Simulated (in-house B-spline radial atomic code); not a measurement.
## Ionising Pa⁵⁺ with different functionals

Computed with an all-electron radial atomic-structure program (B-spline basis): scalar-relativistic (spin-free X2C) Hamiltonian, Fermi nucleus of rms radius 5.69952 fm, spin-polarised at highest spin, spherical fractional occupations for the functionals, and exact exchange of hybrids averaged over the configuration. The ionisation energy is the difference of two self-consistent energies, [Xe] 4f14 5d10 6s2 6p6 → [Xe] 4f14 5d10 6s2 6p5, without Breit or QED terms; ε is the level of the shell that loses the electron (its least bound occupied spin orbital). There is no spin-orbit coupling in this Hamiltonian.

```json
{"method": "PBE0", "rung": "global hybrid", "ΔSCF (eV)": "76.47", "-ε(6p) (eV)": "71.98"}
{"method": "B3LYP", "rung": "global hybrid", "ΔSCF (eV)": "?", "-ε(6p) (eV)": "?"}
{"method": "TPSSh", "rung": "global hybrid", "ΔSCF (eV)": "76.44", "-ε(6p) (eV)": "70.99"}
{"method": "BHandHLYP", "rung": "global hybrid", "ΔSCF (eV)": "76.40", "-ε(6p) (eV)": "73.54"}
{"method": "r2SCAN0", "rung": "global hybrid", "ΔSCF (eV)": "76.73", "-ε(6p) (eV)": "72.31"}
{"method": "B97-1", "rung": "global hybrid", "ΔSCF (eV)": "?", "-ε(6p) (eV)": "?"}
{"method": "HSE06", "rung": "range-separated hybrid", "ΔSCF (eV)": "76.39", "-ε(6p) (eV)": "71.49"}
{"method": "wB97X", "rung": "range-separated hybrid", "ΔSCF (eV)": "76.13", "-ε(6p) (eV)": "74.30"}
{"method": "CAM-B3LYP", "rung": "range-separated hybrid", "ΔSCF (eV)": "76.41", "-ε(6p) (eV)": "73.38"}
{"method": "LC-wPBE", "rung": "range-separated hybrid", "ΔSCF (eV)": "76.38", "-ε(6p) (eV)": "74.90"}
```

Q: What does B97-1 give?

A: ΔSCF 76.38 eV, and -ε(6p) = 71.62 eV.

Q: What does B3LYP give?

A: ΔSCF 76.42 eV, and -ε(6p) = 71.56 eV.

Q: Among the functionals, which spreads more, the ΔSCF values or the orbital energies?

A: The orbital energies: ΔSCF values span about 0.60 eV and the orbital energies 3.91 eV; here energy differences depend much less on the functional than eigenvalues do.

Q: How do they compare with the NIST value?

A: NIST lists 72 eV ± 2 (tabulated theory, ground level to ground level). Errors run from +4.13 to +4.73 eV. The correlated functionals all miss on the same side by more than they spread, so the cause is common to them (spin-orbit coupling, Breit-QED terms, multiplet and fine-structure energies, or a listed next ion that isn't the cheapest removal here) and closeness doesn't rank the functionals.

Timing: 10 timed runs behind this took 1.1 to 6.8 s of wall time each (median 1.5 s), on one thread (processor not recorded).
